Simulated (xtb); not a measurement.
The aim was a calculation of C$_{3}$H$_{9}$ClGe, singlet, geometry from GFN2-xTB, atoms displaced at random by about 0.06 Å a coordinate with GFN2-xTB in xtb 6.7.1.

Here is a job for xtb.
```
$ xtb mol.xyz --gfn 2 --chrg 0 --uhf 0 --ohess --alpb df --json

# file mol.xyz
14

C     -0.75437583     1.50042554    -1.09960292
Ge     0.02261899    -0.12700756    -0.27098898
C      1.77093848    -0.44148537    -1.05735045
C     -1.30238370    -1.45509191    -0.18472399
Cl     0.36471526     0.45202616     1.77300675
H     -1.04751158     1.38565551    -2.10510310
H     -1.65408780     2.01488562    -0.55611061
H      0.04153807     2.43556101    -1.04355866
H      2.09671271    -1.49959087    -0.54275085
H      1.65540923    -0.91751104    -2.05438401
H      2.41808149     0.14353540    -0.99663012
H     -1.74583961    -1.88239025    -1.18585647
H     -2.36689180    -1.19290871     0.27301232
H     -0.91251874    -2.41893278     0.24021033
```

The log (banner, timings and long lists left out):

```
   ID    Z sym.   atoms
    1    6 C      1, 3, 4
    2   32 Ge     2
    3   17 Cl     5
    4    1 H      6-14

           -------------------------------------------------
          |                Calculation Setup                |
           -------------------------------------------------

########################################################################
[ERROR] Program stopped due to fatal error
-2- Could not setup defaults
-1- solv_model_loadInternalParam: solvent: 'df' is not parametrized
########################################################################
```

Q: Why isn't this the intended calculation, and what should change?

A: The solvent name is misspelt. The program stops before any SCF cycle: `-1- solv_model_loadInternalParam: solvent: 'df' is not parametrized`. Mend: a solvent from the ALPB list, or none as in the mended run.
```diff
-$ xtb mol.xyz --gfn 2 --chrg 0 --uhf 0 --ohess --alpb df --json
+$ xtb mol.xyz --gfn 2 --chrg 0 --uhf 0 --ohess --json
```
The mended run converges to -17.52486 Eh.
